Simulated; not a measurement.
These are the eigenvalues of the occupied orbitals of an atom or ion with whole-number occupations (eV). Method: Dirac Kohn-Sham, PBE, spin-unpolarised, spherical densities, finite nucleus; Fermi nuclear charge, rms radius of each element as measured or else 0.836 A^(1/3) + 0.57 fm; computed with a radial shooting solver on a logarithmic mesh with Libxc functionals.

orbital  eigenvalue
1s1/2     -170482.1
2s1/2     -34866.06
2p1/2     -33926.95
2p3/2     -25535.02
3s1/2     -10103.09
3p1/2     -9653.109
3p3/2     -7639.702
3d3/2     -6936.388
3d5/2     -6572.398
4s1/2     -3640.459
4p1/2     -3424.391
4p3/2     -2851.110
4d3/2     -2513.735
4d5/2     -2415.499
4f5/2     -1974.860
4f7/2     -1945.896
5s1/2     -1696.893
5p1/2     -1598.991
5p3/2     -1411.432
5d3/2     -1261.522

Which element is it, and in what charge state? The configuration may be excited.

Answer. Z = 107, bohrium, charge +37: Bh37+ in [Kr] 4d10 4f14 5s2 5p(1/2: 2, 3/2: 3) 5d(3/2: 3, 5/2: 0). The list shows which subshells hold electrons but not how many an open one holds; the 1s level, -6265.1 hartree, gives Z - s = 111.9 by -(Z - s)^2/2, which with screening and relativity narrows Z to a few neighbours, and the depths of the outer levels then fix element, charge and occupations together.

Timing: the calculation behind this took 0.12 s of wall time on one thread (processor not recorded).
